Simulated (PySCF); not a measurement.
Compound: C6H6FN (charge +1 and doublet state).
Z-matrix (Å and degrees, GFN2-xTB geometry), rows numbered from 1:
```
N 
C   1  1.3258
C   2  1.4287  1  120.43
C   3  1.3661  2  120.40  1  -179.93
C   4  1.4069  3  119.11  2     0.05
F   5  1.3108  4  119.06  3   179.90
C   5  1.4070  4  121.89  3    -0.16
C   7  1.3661  5  119.14  4     0.14
H   1  1.0120  2  121.12  3     0.00
H   1  1.0119  2  121.18  3  -179.80
H   3  1.0798  2  119.19  1     0.09
H   4  1.0795  3  121.76  2  -179.93
H   7  1.0795  5  119.17  4  -179.87
H   8  1.0799  2  119.18  1    -0.18
```

The hyperfine couplings belong to this conformer and change with its torsions.

Identity: `c1c([NH2+])ccc(F)c1` [radical] (charge +1).

Level of theory: UKS B3LYP, pcH-1 on C F H N, non-relativistic, mean-field spin-orbit, GIAO (PySCF 2.14.0). Isolated species at its GFN2-xTB geometry, gas phase. A GFN2-xTB geometry isn't a minimum of the functional, and hyperfine couplings can be far from their values at a DFT geometry, by a factor of two or more for some ions and for spin on atoms past the first row. Stability of the SCF solution: not tested.

The Mulliken spin populations are largest on N1 (+0.34), C5 (+0.33), C3 (+0.17) and C8 (+0.17). Four atoms exceed +0.15.

Q: Find Q in a(H) = Q·ρ(C) for the protons on the planar carbons that carry spin.

A: 
```
  H   C    ρ(C)  a(H) (G)  a/ρ (G)
H11  C3  +0.166     -4.58    -27.5
H14  C8  +0.166     -4.58    -27.6
```

These protons share one ρ (within 0.01), so their mean ratio, Q = -27.6 G, is no test of linearity. In every row coupling and population have opposite signs.

Couplings in gauss use g_iso = 2.0033.

On one thread, Arm Neoverse V1 (aarch64), shared host with 32 logical CPUs at a one-minute load of 12, this took 55 s wall (with the writing of density and orbital grids) and 0.96 GiB of memory at its peak.
